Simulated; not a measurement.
C₂H₆OZn, triplet, at the geometry of the source list (a higher spin typed on purpose: for a closed-shell molecule this is an excited state); CAM-B3LYP/def2-SV(P).

This input is right and runs as meant.

The program was given this input:
Input:
```yaml
crystal:
  periodic: [false, false, false]
  atoms:
    - {symbol: Zn, position_ang: [1.01820000, 0.69780000, 0.89030000]}
    - {symbol: C, position_ang: [0.34110000, -0.64110000, -0.45740000]}
    - {symbol: C, position_ang: [-1.00680000, -0.29150000, -1.07450000]}
    - {symbol: H, position_ang: [0.24890000, -1.57630000, 0.09250000]}
    - {symbol: H, position_ang: [1.06390000, -0.80590000, -1.25070000]}
    - {symbol: H, position_ang: [-0.95520000, 0.62120000, -1.66360000]}
    - {symbol: H, position_ang: [-1.77450000, -0.16580000, -0.31420000]}
    - {symbol: H, position_ang: [-1.32120000, -1.09920000, -1.73790000]}
    - {symbol: O, position_ang: [0.92110000, 1.32930000, 2.50770000]}
    - {symbol: H, position_ang: [1.46450000, 1.93140000, 3.00790000]}
basis:
  gaussian:
    orbitals: def2-SV_P_.json
hamiltonian:
  xc: cam_b3lyp
magnetization: {spin_polarized: true, initial_magnetization: 2}
```
The basis file holds def2-SV(P) in the JSON format of the Basis Set Exchange.

It converges to -1933.89653 Eh.

Edit:
```diff
   xc: cam_b3lyp
-magnetization: {spin_polarized: true, initial_magnetization: 2}
+magnetization: {spin_polarized: true, initial_magnetization: 3}
```

Task: What does the program do after this edit?

Result: initial_magnetization was given the multiplicity, not the unpaired electrons. The program stops before any SCF cycle: `Error: a molecule whose nuclei and cores have a total charge of 56 cannot have a net charge of 0 together with 3 unpaired electrons`.

Edit:
```diff
 magnetization: {spin_polarized: true, initial_magnetization: 2}
+total_charge: 0.5
```

Task: What happens when this is run?

Result: The charge isn't a whole number. The program stops before any SCF cycle: `Error: invalid value for 'total_charge': a molecule in open space takes a whole number`.

Edit:
```diff
   xc: cam_b3lyp
+total_charge: 1
 magnetization: {spin_polarized: true, initial_magnetization: 2}
```

Task: What does the program do after this edit?

Result: The charge was typed as 1. The program stops before any SCF cycle: `Error: a molecule whose nuclei and cores have a total charge of 56 cannot have a net charge of 1 together with 2 unpaired electrons`.

Edit:
```diff
 magnetization: {spin_polarized: true, initial_magnetization: 2}
+accuracy: tight
```

Task: Predict the outcome of the edited job.

Result: accuracy has a value that isn't offered. The program stops before any SCF cycle: `Error: YAML parse error: error: line 20 column 1: unknown variant 'tight', expected one of low, medium, high`.

Edit:
```diff
 magnetization: {spin_polarized: true, initial_magnetization: 2}
+scf: {max_iter: 200}
```

Task: Predict the outcome of the edited job.

Result: A plane-wave key was typed in a Gaussian-basis run. The program stops before any SCF cycle: `Error: invalid value for 'basis.gaussian': such a run doesn't read scf.max_iter; remove what it names`.
